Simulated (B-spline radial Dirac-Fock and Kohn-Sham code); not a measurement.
## Magnetic form factor of the 5d shell of Mt³⁹⁺

System: the Mt³⁹⁺ ion, [Xe] 4f14 5d2 (predicted ground configuration).

The computed values come from an atomic code on a B-spline grid: relativistic Hartree-Fock (Dirac-Fock) wave functions, averaged over the configuration. ⟨j_K⟩ is the integral of the 5d radial density with the spherical Bessel function j_K(4πsr), s = sin θ/λ.

| s (Å⁻¹) | ⟨j0⟩ | ⟨j2⟩ | ⟨j4⟩ |
| --- | --- | --- | --- |
| 0 | 1.0000 | 0.0000 | 0.0000 |
| 0.05 | 0.9939 | 0.0024 | 0.0000 |
| 0.1 | 0.9759 | 0.0096 | 0.0000 |
| 0.15 | 0.9465 | 0.0212 | 0.0002 |
| 0.2 | 0.9066 | 0.0367 | 0.0005 |
| 0.25 | 0.8573 | 0.0555 | 0.0011 |
| 0.3 | 0.8000 | 0.0769 | 0.0023 |
| 0.35 | 0.7364 | 0.0998 | 0.0041 |
| 0.4 | 0.6680 | 0.1235 | 0.0066 |
| 0.45 | 0.5968 | 0.1470 | 0.0101 |
| 0.5 | 0.5245 | 0.1694 | 0.0146 |
| 0.6 | 0.3828 | 0.2078 | 0.0267 |
| 0.7 | 0.2545 | 0.2336 | 0.0428 |
| 0.8 | 0.1479 | 0.2440 | 0.0618 |
| 0.9 | 0.0673 | 0.2389 | 0.0819 |
| 1 | 0.0134 | 0.2199 | 0.1012 |
| 1.1 | -0.0162 | 0.1906 | 0.1176 |
| 1.2 | -0.0260 | 0.1550 | 0.1295 |
| 1.4 | -0.0074 | 0.0816 | 0.1358 |
| 1.6 | 0.0283 | 0.0251 | 0.1196 |

Radial moments of the shell: ⟨r²⟩ = 0.3298, ⟨r⁴⟩ = 0.1500, ⟨r⁶⟩ = 0.08531 in powers of bohr.
